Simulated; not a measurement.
All-electron atom: the neptunium ion Np74+ in [Ar] 3d1.

Method: scalar-relativistic Kohn-Sham, r2SCAN, spin-polarised, spherical densities, finite nucleus; open shells are filled with parallel spins first (spin-orbit coupling, left out, can overturn this in heavy ions); meta-GGA in the generalised Kohn-Sham scheme; Fermi nuclear charge, rms radius 5.7436 fm; computed with a radial shooting solver on a logarithmic mesh with Libxc functionals.

Energy parts (eV):
total: -603306.15
kinetic: 739649.74
electron-nucleus: -1394112.80
Hartree: 57894.75
exchange-correlation: -6737.83

Orbitals (lengths in bohr, moments of r in powers of bohr; <r^-3> diverges for s and p1/2; r(max) is where P^2 peaks; r(90%) holds 90 % of the orbital's charge):
orbital  occ.  eigenvalue (eV)    r(max)  r(90%)  <r^-3>
1s up       1        -125470.9  0.007970  0.0249       -
1s down     1        -125470.9  0.007970  0.0249       -
2s up       1        -28559.06   0.04735  0.0874       -
2s down     1        -28549.26   0.04734  0.0874       -
2p up       3        -24724.11   0.04052  0.0852   50550
2p down     3        -24715.71   0.04051  0.0852   50590
3s up       1        -11131.05    0.1302   0.202       -
3s down     1        -11118.90    0.1303   0.202       -
3p up       3        -10029.52    0.1317   0.208   14150
3p down     3        -10017.60    0.1318   0.208   14110
3d up       1        -9242.980    0.1059   0.191    1602
3d down     0        -9227.343    0.1060   0.191    1600
4s up       0        -5766.820    0.2635   0.371       -
4s down     0        -5758.083    0.2633   0.371       -
4p up       0        -5330.335    0.2730   0.386    5586
4p down     0        -5320.989    0.2731   0.386    5592
4d up       0        -5013.069    0.2605   0.379   647.3
4d down     0        -5003.342    0.2603   0.379   648.8

The highest occupied level is 3d up at -9243.0 eV. For comparison, the ionisation energy in NIST's Atomic Spectra Database is 9450 eV (theoretical). In exact Kohn-Sham theory the highest level is minus the ionisation energy; the functional's error, spin-orbit coupling or QED terms that a run lacks, the filling of open shells and the uncertainty of a tabulated value can all part the two. Spin moment in Bohr magnetons: 1. Summed over all electrons, <r^2> = 0.2259 bohr^2, which gives a Langevin (diamagnetic) susceptibility term of -0.179 x 10^-6 cm^3/mol.

Timing: the calculation behind this took 0.17 s of wall time on one thread (processor not recorded).
